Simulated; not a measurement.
All-electron atom: Sn6+ in [Ar] 3d9 4s2 4p6 4d9 (not the ground configuration). All-electron calculation, scalar-relativistic Kohn-Sham, r2SCAN, spin-polarised, spherical densities, finite nucleus; open shells are filled with parallel spins first (spin-orbit coupling, left out, can overturn this in heavy ions); meta-GGA in the generalised Kohn-Sham scheme; Fermi nuclear charge, rms radius 4.6519 fm. Program: a radial shooting solver on a logarithmic mesh with Libxc functionals.

Unscreened Slater integrals over Kohn-Sham orbitals (eV). They are taken over the spin-up orbitals.

F0(4d,4d): 25.134
F2(4d,4d): 12.843
F4(4d,4d): 8.5544
F0(4d,4p): 26.737
F2(4d,4p): 13.697
G1(4d,4p): 17.428
G3(4d,4p): 10.832
F0(4d,4s): 27.458
G2(4d,4s): 13.320
F0(4p,4p): 28.713
F2(4p,4p): 15.144
F0(4p,4s): 29.615
G1(4p,4s): 20.221
F0(4s,4s): 30.625

Derived for the open shells (J is the average intra-shell exchange parameter used in DFT+U). 4d: Racah B = F2/49 - 5 F4/441 = 0.1651 eV, C = 35 F4/441 = 0.6789 eV, C/B = 4.11, F4/F2 = 0.666, J = (F2 + F4)/14 = 1.528 eV.

Run time: the run behind this took 0.28 s of wall time on one thread (processor not recorded).
